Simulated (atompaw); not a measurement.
# PBEsol PAW (atompaw) dataset for Sn, scalar-relativistic all-electron reference.

Input for atompaw 4.2.0.5:

```
Sn 50
GGA-PBESOL scalarrelativistic loggrid 1500 logderivrange -12 5 426
5 5 4 0 0 0
5 1 2
0 0 0
c
c
c
v
v
c
c
v
v
c
v
2
1.75 1.45 1.50 1.40
n
n
y
-1.45
n
custom rrkj vanderbiltortho besselshape
bessel
1.10
1.75
1.40
1.75
1.75
1.75
PWSCFOUT
UPFDX 0.0125d0 UPFXMIN -7.d0 UPFZMESH 50.d0
END
```

Command:

```bash
atompaw < Sn.input > Sn.log
```

Output (summary file):

```
Completed calculations for Sn (AE)

 Exchange-correlation type: GGA, Perdew-Burke-Ernzerhof modified (PBEsol)

 Radial integration grid is logarithmic
 r0 =   1.7396511E-04 h =   8.6982553E-03   n =      1500 rmax =   8.0000000E+01

 Scalar relativistic calculation

 AEatom converged in  31 iterations
   nz     =  50.00
   delta  =       2.103944701492E-16

 All Electron Orbital energies:
  n  l      occupancy      energy
  1  0      2.0000000E+00 -2.1313870E+03
  2  0      2.0000000E+00 -3.2178121E+02
  3  0      2.0000000E+00 -6.2076577E+01
  4  0      2.0000000E+00 -9.8300345E+00
  5  0      2.0000000E+00 -7.7875014E-01
  2  1      6.0000000E+00 -2.8891228E+02
  3  1      6.0000000E+00 -5.1337365E+01
  4  1      6.0000000E+00 -6.5828299E+00
  5  1      2.0000000E+00 -2.7259427E-01
  3  2      1.0000000E+01 -3.4793373E+01
  4  2      1.0000000E+01 -1.8956926E+00

 Total energy
   Total                    :   -12348.90558758948646

 ---
 Completed calculations for Sn (SC)

 Exchange-correlation type: GGA, Perdew-Burke-Ernzerhof modified (PBEsol)

 Radial integration grid is logarithmic
 r0 =   1.7396511E-04 h =   8.6982553E-03   n =      1500 rmax =   8.0000000E+01

 Scalar relativistic calculation

 SCatom converged in   3 iterations
   nz     =  50.00
   delta  =       1.898768502783E-17

 Valence Electron Orbital energies:
  n  l      occupancy      energy
   4  0      2.0000000E+00 -9.8300345E+00
   5  0      2.0000000E+00 -7.7875014E-01
   4  1      6.0000000E+00 -6.5828299E+00
   5  1      2.0000000E+00 -2.7259427E-01
   4  2      1.0000000E+01 -1.8956926E+00

 Total energy
   Total                    :   -12348.90558759324449
   Valence                  :     -708.25601861455016

 PAW parameters:
       lmax =            2
         rc =    1.7566274021336687
        irc =         1061
   rc_shape =    1.4506521589111741
    rc_vloc =    1.5020192084005708
    rc_core =    1.4010415904255438
   Vloc: truncated form - Vps(r)=A.sin(qr)/r for r<rc
   Projector type: RRKJ pseudization + Vanderbilt ortho.
   Bessel compensation charge shape zeroed at   1.4507E+00

 Number of basis functions     6
 No.   n  nodes  l      Energy         Cp coeff         Occ
  1    4    3    0   -0.9830034E+01 -0.1167229E+00  0.2000000E+01
  2    5    4    0   -0.7787501E+00  0.2252702E+01  0.2000000E+01
  3    4    2    1   -0.6582830E+01 -0.1945695E+00  0.6000000E+01
  4    5    3    1   -0.2725943E+00  0.8608837E+01  0.2000000E+01
  5    4    1    2   -0.1895693E+01 -0.8218897E+02  0.1000000E+02
  6  999    2    2   -0.1450000E+01 -0.3676883E+01  0.0000000E+00

 Eigenvalues of overlap operator (in the basis of projectors):
    1        2.05985140E-01
    2        2.36299847E-01
    3        6.74920608E-01
    4        2.49082734E+01
    5        1.75854283E+02
    6        5.64163904E+02

 Orbital leakage outside PAW augmentation regions
   orb  is_core?  %out_of_sphere
   1 0    T           0.00
   2 0    T           0.00
   3 0    T           0.00
   4 0    F           0.47
   5 0    F          77.35
   2 1    T           0.00
   3 1    T           0.00
   4 1    F           1.34
   5 1    F          91.52
   3 2    T           0.00
   4 2    F           8.96

 Summary of PAW energies
   Total valence energy     :   -708.25607337826023
   Smooth energy            :    225.63352190034453
   One center               :   -933.88959527860470
   Smooth kinetic           :     96.30390249275786
   Vloc energy              :     83.57501162860065
   Smooth exch-corr         :    -27.56290878611339
   One-center xc            :   -296.40904059903903
```

The run took about 4.1 s on one core of a shared server CPU.
